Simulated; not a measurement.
K3.5+, 15.5 electrons, occupied as [Ne] 3s2 3p(up 2.5, down 1) (fractional occupations, a model configuration).

Method: non-relativistic Kohn-Sham, PBEsol, spin-polarised, spherical densities, point nucleus; computed with a radial shooting solver on a logarithmic mesh with Libxc functionals.

Energy parts (hartree):
part                       energy
total                  -594.81434
kinetic                 594.18633
electron-nucleus      -1384.19229
Hartree                 226.11746
exchange-correlation    -30.92584

Orbitals (lengths in bohr, moments of r in powers of bohr; <r^-3> diverges for s and p1/2; r(max) is where P^2 peaks; r(90%) holds 90 % of the orbital's charge):
| orbital | occ. | eigenvalue (hartree) | <r^-3> | r(max) | <1/r> | r(90%) |
|---|---|---|---|---|---|---|
| 1s up | 1 | -130.6353 | - | 0.05357 | 18.52 | 0.146 |
| 1s down | 1 | -130.6186 | - | 0.05357 | 18.52 | 0.146 |
| 2s up | 1 | -14.79804 | - | 0.3202 | 3.768 | 0.607 |
| 2s down | 1 | -14.78264 | - | 0.3203 | 3.768 | 0.607 |
| 2p up | 3 | -12.22910 | 152.6 | 0.2630 | 3.695 | 0.579 |
| 2p down | 3 | -12.20777 | 152.6 | 0.2632 | 3.695 | 0.579 |
| 3s up | 1 | -2.98866 | - | 1.049 | 1.173 | 1.76 |
| 3s down | 1 | -2.90285 | - | 1.050 | 1.169 | 1.77 |
| 3p up | 2.5 | -2.34762 | 18.32 | 1.093 | 1.076 | 1.91 |
| 3p down | 1 | -2.26521 | 18.13 | 1.095 | 1.069 | 1.93 |

The highest occupied level is 3p down at -61.639 eV. The density falls to 0.001 e/bohr^3 at r = 2.80 bohr. Summed over all electrons, <r^2> = 11.05 bohr^2, which gives a Langevin (diamagnetic) susceptibility term of -8.75 x 10^-6 cm^3/mol. The electron density at the nucleus is 4540 e/bohr^3. Spin moment in Bohr magnetons: 1.5. Virial ratio -V/T = 2.00106.

Time and hardware: the calculation behind this took 0.07 s (wall time) on one thread (processor not recorded).
